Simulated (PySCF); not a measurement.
PySCF was given this input:
```python
from pyscf import gto, scf, dft

mol = gto.Mole()
mol.atom = '''
    Si    0.442579    0.228643    0.658313
    Cl    1.629639   -1.357610    0.287851
    Cl    1.117046    1.782298   -0.434113
    O    -1.097573   -0.096287    0.342192
    C    -1.807798   -0.487444   -0.813441
    C    -3.274300   -0.665769   -0.460038
    H     0.353549    0.538157    2.065428
    H    -1.688771    0.282839   -1.583621
    H    -1.386793   -1.425617   -1.191915
    H    -3.681500    0.267931   -0.081619
    H    -3.831565   -0.967008   -1.342444
    H    -3.381492   -1.427420    0.307558
'''
mol.basis = 'pcseg-0'
mol.charge = 0
mol.spin = 0
mol.verbose = 4
mol.max_memory = 1800
mol.build()

mf = dft.RKS(mol)
mf.xc = 'pbe0'
mf = mf.density_fit(auxbasis='def2-universal-jkfit')
mf.kernel()
```

Question: What total energy does DF-PBE0/pcseg-0 (PySCF) give?

Answer: -2725.104695 Ry

Question: Estimate the number of basis functions that DF-PBE0/pcseg-0 returns for this input.

Answer: 78

Question: Give the HOMO energy at the level DF-PBE0/pcseg-0.

Answer: -8.88 eV

Question: Give the Mulliken (on the basis functions themselves) charges in atom order at the level DF-PBE0/pcseg-0.

Answer: Si1 1.20, Cl2 -0.37, Cl3 -0.37, O4 -0.85, C5 -0.13, C6 -0.66, H7 -0.02, H8 0.24, H9 0.24, H10 0.25, H11 0.23, H12 0.25

Question: Give the nuclear repulsion energy at the level DF-PBE0/pcseg-0.

Answer: 453.2037 Eh
